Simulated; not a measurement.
Species: Tc+. Configuration: [Kr] 4d5 5s1.

Calculated with a radial shooting solver on a logarithmic mesh with Libxc functionals: scalar-relativistic Kohn-Sham, exchange-only B88, spin-polarised, spherical densities, finite nucleus; open shells are filled with parallel spins first (spin-orbit coupling, left out, can overturn this in heavy ions); Fermi nuclear charge, rms radius 4.4112 fm.

Energy parts (eV):
total: -116571.234
kinetic: 120419.860
electron-nucleus: -280721.414
Hartree: 47178.175
exchange: -3447.855

Orbitals (lengths in bohr, moments of r in powers of bohr; <r^-3> diverges for s and p1/2; r(90%) holds 90 % of the orbital's charge):
orbital  occ.  eigenvalue (eV)  <r^-3>  r(90%)     <r^2>      <r>
1s up       1        -20877.86       -  0.0614  0.001586  0.03428
1s down     1        -20877.85       -  0.0614  0.001586  0.03428
2s up       1        -2984.017       -   0.231   0.02638   0.1496
2s down     1        -2983.378       -   0.231   0.02638   0.1496
2p up       3        -2671.603    2770   0.212   0.02076   0.1304
2p down     3        -2671.123    2771   0.212   0.02076   0.1303
3s up       1        -524.4682       -   0.614    0.1978   0.4156
3s down     1        -524.0954       -   0.613    0.1977   0.4155
3p up       3        -421.9759   468.3   0.629    0.2019   0.4165
3p down     3        -421.5564   468.1   0.629    0.2017   0.4164
3d up       5        -256.0632   62.68   0.637    0.1914   0.3992
3d down     5        -255.4358   62.67   0.636    0.1910   0.3990
4s up       1         -81.0144       -    1.54     1.276    1.061
4s down     1         -77.3658       -    1.53     1.254    1.052
4p up       3         -53.1300   69.29    1.74     1.588    1.177
4p down     3         -49.1125   71.64    1.72     1.554    1.164
4d up       5         -14.5802   4.900    2.68     3.397    1.677
5s up       1         -11.8645       -    4.36     10.07    2.985
4d down     0          -9.9601   5.067    2.73     3.514    1.690

The highest occupied level is 5s up at -11.864 eV. Summed over all electrons, <r^2> = 42.71 bohr^2, which gives a Langevin (diamagnetic) susceptibility term of -33.8 x 10^-6 cm^3/mol. The spin density at the nucleus is 12.71 e/bohr^3 (1s 0.05, 2s -1.11, 3s 0.48, 4s -4.12, 5s 17.41). The density falls to 0.001 e/bohr^3 at r = 4.19 bohr. Spin moment in Bohr magnetons: 6. For comparison, the ionisation energy in NIST's Atomic Spectra Database is 15.260 eV (semi-empirical). In exact Kohn-Sham theory the highest level is minus the ionisation energy, but local and semilocal functionals leave it too shallow, through self-interaction and a potential that decays too fast; potentials with the right tail come closer.

Cost: the run behind this took 0.25 s of wall time on one thread (processor not recorded).
